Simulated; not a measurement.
Total energies of Cu(IMe)(CN) (C6H8CuN3) from the program at PBE-D4/def2-TZVP, gas phase (1 Eh = 27.2114 eV = 2625.5 kJ/mol). The reference geometry is relaxed at PBE-D4/def2-SVP.

Cartesian coordinates in Å:
```
Cu 1.0221 -1.7918 0.3884
C 0.0975 -0.1754 0.0358
N -0.6426 0.5779 0.9079
C -0.8371 0.2248 2.3057
C -1.1678 1.7011 0.2882
C -0.7481 1.6582 -1.0172
N 0.0186 0.5107 -1.1469
C 0.6652 0.0700 -2.3733
H -0.4243 1.0103 2.9694
H -1.9136 0.0858 2.5282
H -0.3016 -0.7256 2.4906
H -1.7891 2.4317 0.8151
H -0.9328 2.3440 -1.8497
H 1.2038 -0.8705 -2.1508
H -0.0856 -0.1192 -3.1660
H 1.3896 0.8293 -2.7287
C 1.9339 -3.3790 0.7395
N 2.5119 -4.3821 0.9638
```

```
                 state   geometry  energy (Eh)
      charge 0 singlet  reference  -2037.68990
      charge 1 doublet  reference  -2037.38270
     charge -1 doublet  reference  -2037.67021
free Cu atom (doublet)          –  -1640.24447
 free C atom (triplet)          –    -37.79597
 free N atom (quartet)          –    -54.53214
 free H atom (doublet)          –     -0.49962
```

(1) Work out the vertical ionisation energy to the doublet.

(2) Work out the vertical electron affinity, to the doublet.

(3) Give the fundamental gap IE − EA, the Mulliken electronegativity (IE + EA)/2 and the hardness (IE − EA)/2.

(4) What is the binding energy per atom against free atoms?

(1) E(charge 1 doublet) − E(charge 0 singlet) = -2037.38270 − (-2037.68990) = 0.30720 Eh = 8.36 eV. For comparison, −ε of the highest occupied level is 5.41 eV at this level, 2.95 eV less.

(2) E(charge 0 singlet) − E(charge -1 doublet) = -2037.68990 − (-2037.67021) = -0.01969 Eh = -0.54 eV; negative, so the extra electron isn't bound. The basis lacks diffuse functions, which makes affinities too small.

(3) From the values in Eh: IE − EA = 0.30720 − (-0.01969) = 0.32689 Eh = 8.90 eV; (IE + EA)/2 = 3.91 eV; (IE − EA)/2 = 4.45 eV. The HOMO–LUMO gap of the same run is 3.60 eV, 5.30 eV smaller than the fundamental gap.

(4) Atoms: 1 × (-1640.24447) + 6 × (-37.79597) + 3 × (-54.53214) + 8 × (-0.49962) = -2034.61367 Eh. Binding: -2034.61367 − (-2037.68990) = 3.07623 Eh = 83.71 eV, or 4.65 eV for each of 18 atoms (no zero-point energy, no counterpoise term).

At PBE-D4/def2-TZVP the highest occupied level of the charge -1 doublet lies above zero (up to 2.89 eV). By energy differences it is unbound by 0.54 eV (vertical, against the charge 0 singlet, at PBE-D4/def2-TZVP) and held by the finite basis.

Time and hardware: 3 timed runs behind this (PBE-D4/def2-TZVP single point; inputs of 18 atoms) took 8.5 to 14 s of wall time each, on one NVIDIA H100 GPU, with 2 threads of AMD EPYC 7R13. Launch command: `dft run in.yaml --threads 2 --pin off --events-out ev --progress --plain --max-ram 32768MiB --backend cuda --devices 0, --max-vram 18GiB`. The hosts and some GPUs were shared with other jobs. The program was a development build.
